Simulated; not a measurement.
`B[Si](C)(C)S` → `[CH2]` (triplet) + `B[SiH](C)S` at 400 K and 1 bar (formal loss of a carbene).

Program: an electronic-structure code. Geometries: PBE0-D4/def2-TZVP. ΔE: electronic, gas phase. CCSD(T)/CBS adds triple-zeta CCSD(T) − MP2 to the extrapolated MP2 energy (def2 sets, frozen cores). This one scheme is used for every species. Triplets are unrestricted, without spin–orbit coupling. Each species was taken in one conformer, which may not be the lowest. Close contacts that the SMILES don't draw, and that count in the energies: S···B 2.08 Å in `B[Si](C)(C)S`.

```json
{"species": "`B[Si](C)(C)S`", "CCSD(T)/CBS energy (Eh)": "-793.20065", "H − E (kJ/mol)": "318.3", "S (J/(mol·K))": "414.4"}
{"species": "`[CH2]` (triplet)", "CCSD(T)/CBS energy (Eh)": "-39.09499", "H − E (kJ/mol)": "59.0", "S (J/(mol·K))": "205.7"}
{"species": "`B[SiH](C)S`", "CCSD(T)/CBS energy (Eh)": "-753.91453", "H − E (kJ/mol)": "232.7", "S (J/(mol·K))": "392.1"}
```

H − E and S are ideal-gas, rigid-rotor, harmonic terms from PBE0-D4/def2-TZVP, for one conformer and one mirror image of each species, with the whole ground term of open shells counted as degenerate. 1 Eh = 2625.50 kJ/mol, R = 8.31446 J/(mol·K).

**Question.** By hand: ΔE, ΔH, ΔS and ΔG.

**Answer.** ΔE = (-39.09499) + (-753.91453) − (-793.20065) = 0.19113 Eh = 501.8 kJ/mol. Δ(H − E) = 59.0 + 232.7 − 318.3 = -26.6, so ΔH = 475.2 kJ/mol. ΔS = 205.7 + 392.1 − 414.4 = 183.4 J/(mol·K). ΔG = 475.2 − 400 × (183.4)/1000 = 401.8 kJ/mol.

**Question.** By hand: the equilibrium constant, and the temperature at which ΔG would vanish if ΔH and ΔS stayed fixed.

**Answer.** log₁₀ K = −ΔG/(RT ln 10) = -52.5. ΔG = 0 at ΔH/ΔS = 2591 K, far beyond where these terms or the molecules hold.

The number of gas molecules changes by +1, which sets the sign of ΔS. A doubt of 5 kJ/mol in ΔE shifts log₁₀ K by 0.7 here. Other conformers and mirror images would add mixing entropy, several J/(mol·K) or more a flexible species. A triplet takes part, so the spin changes. These are equilibria of isolated gas molecules and say nothing of rates. Largest T1 diagnostic: 0.011 (customary marks: 0.02 for closed shells, 0.045 for open ones).

Wall times of runs on species here (3 to 14 atoms): PBE0-D4/def2-TZVP relaxation (3 runs), 2.4 s to 1.8 min each; PBE0-D4/def2-TZVP vibrational analysis (3 runs), 1.9 s to 5.8 min each. They ran on 2 to 4 threads of various AMD EPYC and Arm Neoverse processors. The hosts were shared, so the times are rough. The program was a development build.
